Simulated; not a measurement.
Values are calculated unless marked as measured or tabulated.
Neutral oganesson inside a hard spherical wall (all orbitals vanish at R), configuration held at [Rn] 5f14 6d10 7s2 7p6 and not refilled when levels cross. Code: a radial shooting solver on a logarithmic mesh with Libxc functionals. Model: scalar-relativistic Kohn-Sham, PBE, spin-unpolarised, spherical densities, finite nucleus; Fermi nuclear charge, rms radius 6.14 fm (estimated from 0.836 A^(1/3) + 0.57 fm). Eigenvalues in eV, with the zero of energy where the potential of the charges vanishes at infinity; a dash marks a level that is unbound or too diffuse for the functional's potential to be trusted. A positive occupied level is held by the wall or, in an anion where self-interaction has pushed it up, behind a barrier. The pressure on the wall is -dE/dV.

R (bohr)  E (hartree)  kinetic (hartree)    e(6p)    e(6d)    e(7s)   e(7p)  e(7d, empty)  e(6f, empty)  pressure (GPa)
free      -54157.1532          75574.454  -111.98  -36.095  -27.767  -7.114             -             -               0
20        -54157.1532          75574.454  -111.98  -36.095  -27.767  -7.114             -             -        < 0.0001
10        -54157.1530          75574.456  -111.97  -36.083  -27.756  -7.105         1.720         4.587         0.00479
8         -54157.1507          75574.479  -111.85  -35.969  -27.649  -7.011         2.665         6.360           0.129
7         -54157.1429          75574.543  -111.58  -35.709  -27.410  -6.794         3.663         7.649           0.688
5         -54156.9787          75575.547  -108.86  -33.086  -25.083  -4.377         9.762        12.715            23.5
4         -54156.3823          75578.590  -103.80  -28.349  -20.920   1.029        20.459        19.549             174
3.5       -54155.4371          75583.112  -98.604  -23.602  -16.493   7.592        32.278        26.247             544
3         -54153.0435          75594.119  -89.358  -15.192   -7.743  21.230        54.917        38.137            1960
2.5       -54146.1698          75623.964  -71.610    1.725   12.841  53.361        102.90        62.064            8620
1.5       -54027.4468          76046.079   63.811   166.69   281.57  418.67        545.42        284.85          398000

Time and hardware: 11 timed runs behind this took 0.19 to 0.21 s of wall time each (median 0.2 s), on one thread (processor not recorded).
